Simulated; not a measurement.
GaH2(nPr) (C3H9Ga). The state is a singlet with charge 0. Geometry PBE0-D4/def2-SVP, basis def2-TZVP.

```csv
run,HOMO (eV),LUMO (eV)
A,-10.33,1.35
B,-7.67,-1.25
C,-6.27,-2.10
D,-6.57,-1.94
E,-6.33,-2.24
F,-10.19,0.67
```

LC-ωPBE has ω = 0.4 bohr⁻¹.

The runs used HF, LC-ωPBE, PBE, r2SCAN, r2SCAN0, revPBE. Estimate which is which.

A HF (100 % exact exchange); B r2SCAN0 (25 % exact exchange); C revPBE (0 % exact exchange); D r2SCAN (0 % exact exchange); E PBE (0 % exact exchange); F LC-ωPBE (range-separated). Exact exchange lowers occupied and raises empty levels; among semilocal functionals meta-GGAs tend to open the gap a little, and such runs are hard to tell apart. The gap grows from 4.09 eV (PBE) to 11.68 eV (HF).

Timing: 6 timed runs behind this (inputs of 13 atoms) took 1.1 to 3.5 s of wall time each (median 1.9 s), on 4 threads of Arm Neoverse V2. The hosts were shared, and the program was a development build.
